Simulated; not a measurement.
The praseodymium ion Pr3+, configuration [Xe] 4f2.

All-electron calculation, scalar-relativistic Kohn-Sham, BLYP, spin-polarised, spherical densities, finite nucleus; open shells are filled with parallel spins first (spin-orbit coupling, left out, can overturn this in heavy ions); Fermi nuclear charge, rms radius 4.8919 fm. Program: a radial shooting solver on a logarithmic mesh with Libxc functionals.

Energy parts (hartree):
total: -9236.2560
kinetic: 9809.2477
electron-nucleus: -22345.5980
Hartree: 3515.6905
exchange-correlation: -215.5962

Orbitals (lengths in bohr, moments of r in powers of bohr; <r^-3> diverges for s and p1/2; r(90%) holds 90 % of the orbital's charge):
| orbital | occ. | eigenvalue (hartree) | <r^4> | r(90%) | <1/r> | <r^-3> |
|---|---|---|---|---|---|---|
| 1s down | 1 | -1537.859 | 1.645e-06 | 0.0435 | 64.68 | - |
| 1s up | 1 | -1537.859 | 1.645e-06 | 0.0435 | 64.68 | - |
| 2s up | 1 | -248.3431 | 0.0002698 | 0.159 | 14.93 | - |
| 2s down | 1 | -248.3429 | 0.0002698 | 0.159 | 14.93 | - |
| 2p up | 3 | -222.3519 | 0.0001980 | 0.147 | 14.11 | 8484 |
| 2p down | 3 | -222.3518 | 0.0001980 | 0.147 | 14.11 | 8484 |
| 3s up | 1 | -54.47551 | 0.01087 | 0.400 | 5.429 | - |
| 3s down | 1 | -54.45513 | 0.01086 | 0.400 | 5.430 | - |
| 3p up | 3 | -46.24297 | 0.01136 | 0.405 | 5.136 | 1712 |
| 3p down | 3 | -46.22271 | 0.01134 | 0.405 | 5.137 | 1713 |
| 3d up | 5 | -34.67338 | 0.009363 | 0.387 | 4.873 | 234.2 |
| 3d down | 5 | -34.65759 | 0.009343 | 0.387 | 4.875 | 234.4 |
| 4s up | 1 | -11.73767 | 0.2759 | 0.892 | 2.272 | - |
| 4s down | 1 | -11.67953 | 0.2758 | 0.892 | 2.272 | - |
| 4p up | 3 | -9.04204 | 0.3615 | 0.956 | 2.095 | 372.3 |
| 4p down | 3 | -8.98368 | 0.3616 | 0.956 | 2.095 | 372.4 |
| 4d up | 5 | -5.18412 | 0.5962 | 1.09 | 1.831 | 42.02 |
| 4d down | 5 | -5.12599 | 0.5984 | 1.09 | 1.831 | 42.00 |
| 5s up | 1 | -2.41799 | 8.396 | 2.10 | 0.9055 | - |
| 5s down | 1 | -2.38422 | 8.590 | 2.11 | 0.8996 | - |
| 5p up | 3 | -1.73154 | 15.01 | 2.43 | 0.7802 | 57.00 |
| 5p down | 3 | -1.70554 | 15.46 | 2.45 | 0.7735 | 55.71 |
| 4f up | 2 | -1.11054 | 4.185 | 1.71 | 1.292 | 4.973 |
| 4f down | 0 | -1.05940 | 4.614 | 1.75 | 1.280 | 4.898 |
| 5d up | 0 | -0.88275 | 59.59 | 3.46 | 0.5527 | 3.894 |
| 5d down | 0 | -0.87003 | 62.27 | 3.49 | 0.5455 | 3.752 |
| 6s up | 0 | -0.78647 | 208.9 | 4.67 | 0.3857 | - |
| 6s down | 0 | -0.78074 | 213.7 | 4.70 | 0.3835 | - |

The highest occupied level is 4f up at -30.219 eV. The spin density at the nucleus is 0.047 e/bohr^3 (1s 0.003, 2s -0.132, 3s -2.825, 4s -0.282, 5s 3.283). The electron density at the nucleus is 4.338e+05 e/bohr^3 (large components only). For comparison, the ionisation energy in NIST's Atomic Spectra Database is 38.98 eV (semi-empirical). In exact Kohn-Sham theory the highest level is minus the ionisation energy, but local and semilocal functionals leave it too shallow, through self-interaction and a potential that decays too fast; potentials with the right tail come closer. Summed over all electrons, <r^2> = 37.95 bohr^2, which gives a Langevin (diamagnetic) susceptibility term of -30.1 x 10^-6 cm^3/mol. The density falls to 0.001 e/bohr^3 at r = 3.44 bohr. Spin moment in Bohr magnetons: 2.

Timing: the calculation behind this took 0.26 s (wall time) on one thread (processor not recorded).
